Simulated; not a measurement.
Reactions of C₂H₈B₂O, SMILES `BCB(C)O`.

Computed with an electronic-structure code on PBE0-D4/def2-TZVP structures; ΔE is electronic, products minus reactants. CBS: MP2 limit from def2 TZ/QZ plus the TZ coupled-cluster correction, frozen cores. This one scheme is used for every species. Functionals use def2-TZVPP. For Se outer-core shells are correlated without core-valence functions, which leaves a few kJ/mol of doubt a bond. Scalar relativity is left out up to krypton. Each species was taken in one conformer, which may not be the lowest.

```tsv
reaction	CCSD(T)/CBS(def2) (eV)
`BCB(C)O` + `OC[SeH]` → `C[Se]CO` + `BCBO`	0.45
`BCB(C)O` + NH₃ → `CB(N)O` + `BC`	-0.91
`BCB(C)O` + `CN[SiH2]Cl` → `BN(C)[SiH2]Cl` + `CB(C)O`	-1.27
`BCB(C)O` + H₂O → `CB(O)CO` + BH₃	?
```

(1) Fill in the missing values. (Estimate.)

Largest T1 diagnostic: 0.013, for `BCBO`.

Answers

(1) The calculation gave: `BCB(C)O` + H₂O → `CB(O)CO` + BH₃: +1.40 eV.

Wall times of runs on species here: PBE0-D4/def2-TZVP vibrational analysis (11 runs), 0.8 s to 3.3 min each. They ran on 2 to 4 threads of various AMD EPYC, Arm Neoverse and Intel Xeon processors (where recorded). Some shared hosts; development build.
